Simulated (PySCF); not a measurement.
Isomers C6H7F3O3:

A. SMILES C(/C(=C(\C)CO)OC=O)(F)(F)F
B. SMILES FC(F)(F)O[C@H]1OCC12COC2
C. `COC(=O)CCC(=O)C(F)(F)F`

Spectrum 1. 1H NMR (400 MHz, computed): δ 5.99 (s, 1H), 5.28 (m, 1H), 4.93 (m, 1H), 4.92 (m, 1H), 4.89 (m, 1H), 4.77 (m, 1H), 4.66 (m, 1H). 13C{1H} NMR (computed): δ 130.6 (C), 109.4 (CH), 80.0 (CH2), 79.1 (CH2), 76.0 (CH2), 49.1 (C).

Spectrum 2. 1H NMR (400 MHz, computed): δ 8.22 (s, 1H), 4.07 (s, 2H), 3.07 (br s, 1H), 2.36 (s, 3H). 13C{1H} NMR (computed): δ 165.8 (CH), 150.1 (C), 139.0 (C), 130.2 (C), 65.1 (CH2), 18.3 (CH3).

Spectrum 3. 1H NMR (400 MHz, computed): δ 3.91 (s, 3H), 2.97 (t, 2H), 2.73 (t, 2H). 13C{1H} NMR (computed): δ 198.8 (C), 179.3 (C), 125.8 (C), 54.5 (CH3), 34.4 (CH2), 30.5 (CH2).

PySCF calculation with shieldings: GIAO PBE0/pcSseg-1 and geometry from GFN2-xTB; non-relativistic Hamiltonian, one conformer, in vacuum, rapidly exchanging positions averaged.

References, each an isolated molecule treated in the same way: TMS for 1H (σ = 31.72 ppm) and 13C (σ = 186.93 ppm). Splittings of carbon signals by F and P are missing where no couplings were computed. Where no couplings were computed, multiplicities follow the n + 1 count of equivalent neighbours, and m marks all less simple cases (inequivalent or close neighbours, rings, F or P nearby). Shifts are as computed. Against solution values, carbons near 30 ppm lie about +3 ppm off and those near 130 ppm about +5 ppm. Of 1211 compounds with measured shifts, 218 miss one by over three times the rms of a fit or turn the order of signals round; such compounds aren't used in these exercises. OH and NH positions are gas-phase values without hydrogen bonding to other molecules.

Problem. Which spectrum belongs to which compound?

Solution. 1–B, 2–A, 3–C.

- Spectrum 1 (B): 6 13C signals; δC 130.6 is a CF3 carbon; δC 109.4 is an sp3 carbon bearing two oxygens.
- Spectrum 2 (A): 6 13C signals; δC 165.8 is an ester carbonyl carbon; δC 139.0 is an alkene carbon bearing oxygen.
- Spectrum 3 (C): 6 13C signals; δC 198.8 is a ketone carbonyl carbon; δC 179.3 is an ester carbonyl carbon.

Run times: 3 timed runs behind this (PBE0/pcSseg-1 NMR shielding; inputs of 19 atoms) needed 58 to 61 s of wall time each, on one thread of Arm Neoverse V1 or Arm Neoverse V2 (where recorded). Some hosts were shared with other jobs.
